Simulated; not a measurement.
Species: Md64+. Configuration: [Kr] 4d1.

All-electron calculation, scalar-relativistic Kohn-Sham, SCAN, spin-polarised, spherical densities, finite nucleus; open shells are filled with parallel spins first (spin-orbit coupling, left out, can overturn this in heavy ions); meta-GGA in the generalised Kohn-Sham scheme; Fermi nuclear charge, rms radius 5.89 fm (estimated from 0.836 A^(1/3) + 0.57 fm). Program: a radial shooting solver on a logarithmic mesh with Libxc functionals.

Energy parts (eV):
total: -874379.12
kinetic: 1095066.41
electron-nucleus: -2104086.97
Hartree: 145529.71
exchange-correlation: -10888.28

Orbitals (lengths in bohr, moments of r in powers of bohr):
orbital,occ.,eigenvalue (eV),<r^4>,<r>
1s up,1,-150287.0,1.171e-07,0.01181
1s down,1,-150286.9,1.171e-07,0.01181
2s up,1,-32354.19,0.00001516,0.04944
2s down,1,-32352.46,0.00001516,0.04944
2p up,3,-26661.32,0.00001535,0.04744
2p down,3,-26659.63,0.00001535,0.04744
3s up,1,-11169.08,0.0005036,0.1264
3s down,1,-11168.05,0.0005033,0.1264
3p up,3,-9597.857,0.0006346,0.1321
3p down,3,-9596.632,0.0006340,0.1321
3d up,5,-8467.819,0.0004819,0.1203
3d down,5,-8465.897,0.0004815,0.1203
4s up,1,-5312.741,0.007219,0.2531
4s down,1,-5305.815,0.007224,0.2531
4p up,3,-4735.102,0.009326,0.2683
4p down,3,-4728.309,0.009335,0.2683
4d up,1,-4281.554,0.009482,0.2659

The highest occupied level is 4d up at -4281.6 eV. Summed over all electrons, <r^2> = 1.064 bohr^2, which gives a Langevin (diamagnetic) susceptibility term of -0.843 x 10^-6 cm^3/mol. The spin density at the nucleus is -62.39 e/bohr^3 (1s -13.01, 2s -55.79, 3s 22.48, 4s -16.07). The electron density at the nucleus is 1.496e+07 e/bohr^3 (large components only). For comparison, the ionisation energy in NIST's Atomic Spectra Database is 4371 eV (theoretical). In exact Kohn-Sham theory the highest level is minus the ionisation energy, but local and semilocal functionals leave it too shallow, through self-interaction and a potential that decays too fast; potentials with the right tail come closer. Spin moment in Bohr magnetons: 1. The density falls to 0.001 e/bohr^3 at r = 0.72 bohr.

Empty levels of this run are not shown, since the potential may be unsettled where no density lies.

Time and hardware: the run behind this took 0.19 s (wall time) on one thread (processor not recorded).
